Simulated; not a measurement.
Species: Hs11+. Configuration: [Xe] 4f14 5d10 5f14 6s1 6p4 (not the ground configuration).

All-electron calculation, scalar-relativistic Kohn-Sham, PBEsol, spin-polarised, spherical densities, finite nucleus; open shells are filled with parallel spins first (spin-orbit coupling, left out, can overturn this in heavy ions); Fermi nuclear charge, rms radius 5.97 fm (estimated from 0.836 A^(1/3) + 0.57 fm). Program: a radial shooting solver on a logarithmic mesh with Libxc functionals.

Energy parts (Ry):
| part | energy |
|---|---|
| total | -84960.4075 |
| kinetic | 109110.0727 |
| electron-nucleus | -222219.9660 |
| Hartree | 29390.8664 |
| exchange-correlation | -1241.3806 |

Orbitals (lengths in bohr, moments of r in powers of bohr):
orbital	occ.	eigenvalue (Ry)	<r>
1s up	1	-12807.01	0.01051
1s down	1	-12806.98	0.01051
2s up	1	-2571.133	0.04409
2s down	1	-2571.118	0.04409
2p up	3	-1984.495	0.04359
2p down	3	-1984.478	0.04359
3s up	1	-690.9318	0.1147
3s down	1	-690.9186	0.1147
3p up	3	-533.4872	0.1232
3p down	3	-533.4739	0.1232
3d up	5	-430.1670	0.1133
3d down	5	-430.1539	0.1133
4s up	1	-201.9249	0.2449
4s down	1	-201.9052	0.2449
4p up	3	-150.8802	0.2720
4p down	3	-150.8588	0.2720
4d up	5	-111.5257	0.2808
4d down	5	-111.5027	0.2808
4f up	7	-73.85179	0.2678
4f down	7	-73.83020	0.2678
5s up	1	-59.51000	0.4870
5s down	1	-59.47198	0.4870
5p up	3	-42.67981	0.5594
5p down	3	-42.64008	0.5590
5d up	5	-28.59655	0.6343
5d down	5	-28.53710	0.6328
6s up	1	-19.88114	0.9887
6s down	0	-19.66455	0.9860
5f up	7	-15.57678	0.7703
5f down	7	-15.46478	0.7652
6p up	3	-15.13868	1.173
6p down	1	-14.89472	1.175

The highest occupied level is 6p down at -202.65 eV. The configuration is held as typed, so some empty levels lie below it. The density falls to 0.001 e/bohr^3 at r = 2.39 bohr. Summed over all electrons, <r^2> = 26.92 bohr^2, which gives a Langevin (diamagnetic) susceptibility term of -21.3 x 10^-6 cm^3/mol.

Run time: the run behind this took 0.54 s of wall time on one thread (processor not recorded).
